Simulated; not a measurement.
# Worked example: the barrier

An elementary step of CH$_{7}$NSSi, closed shell (CH₇NSSi ([CH3][SiH]([NH2])[SH]) → CH₄SSi ([CH3][SiH][S]) + NH₃ (still joined by a long Si–N bond); bonds formed: N2–H4; bonds broken: S3–H4; bonds weakened to dative contacts: Si1–N2). “Start” is the structure reached by relaxing down from the saddle towards the reactants; PBE0-D4/def2-TZVP structures. The saddle:

```
11
angstrom
Si -0.4921 0.2786 -0.4097
N 1.2957 0.7073 -0.3565
S -0.2524 -0.5094 -2.3003
H 1.1018 0.1098 -1.5373
H -1.2344 1.5603 -0.2581
C -0.8929 -0.8395 1.0226
H 1.8904 0.2335 0.3135
H 1.5479 1.6873 -0.4090
H -0.7865 -0.3204 1.9792
H -0.2508 -1.7235 1.0173
H -1.9269 -1.1842 0.9383
```

Basis: def2-TZVPP and def2-QZVPP; cores frozen in the correlated methods.

Energies in eV:

| quantity | saddle | start |
| --- | --- | --- |
| Hartree–Fock, triple zeta (X = 3) | -21304.77699 | -21306.51854 |
| Hartree–Fock, quadruple zeta (X = 4) | -21305.45705 | -21307.20979 |
| MP2 correlation, X = 3 | -19.59125 | -19.01319 |
| MP2 correlation, X = 4 | -21.04454 | -20.44255 |
| CCSD(T) correlation, X = 3 | -21.69918 | -21.22037 |

(1) Work out the barrier at the basis limit: extrapolate Hartree–Fock as E(X) = E∞ + A exp(−7.88 √X) and the MP2 correlation as E(X) = E∞ + B X^−2.97 (the exponents that Neese and Valeev fitted for def2-TZVPP and QZVPP), then add CCSD(T) − MP2 in triple zeta.

The T1 diagnostic stays at or below 0.012.

Results:

(1) Each step is linear, so take the differences first (saddle − start): Hartree–Fock 1.74155 (X = 3) and 1.75274 (X = 4); MP2 correlation -0.57806 and -0.60199; CCSD(T) correlation -0.47881.
Two points give E∞ = E(4) + w [E(4) − E(3)], with w = 1/(exp(7.88 (2 − √3)) − 1) = 0.1377 for Hartree–Fock and w = 1/((4/3)^2.97 − 1) = 0.7407 for the correlation.
Hartree–Fock: 1.75274 + 0.1377 × 0.01119 = 1.7543 eV.
MP2 correlation: -0.60199 + 0.7407 × (-0.02393) = -0.6197 eV.
CCSD(T) − MP2: -0.47881 − (-0.57806) = 0.0993 eV.
Sum: 1.7543 + (-0.6197) + 0.0993 = 1.2339 eV, or 28.45 kcal/mol. Plain CCSD(T) in triple zeta gives 1.2627 eV, so the larger basis shifts the result by -0.0288 eV.

Labels in which every atom is bracketed show which atoms are joined, not bond orders.

For scale, one of the runs: CCSD(T)/def2-TZVPP, 244 basis functions, launched by `dft run in.yaml --threads 4 --pin off --events-out ev --progress --plain --max-ram 9574MiB`. The run took 24 s on 4 CPU threads of an Intel Xeon 6975P-C (shared host), with 5 GiB of host memory at its peak.
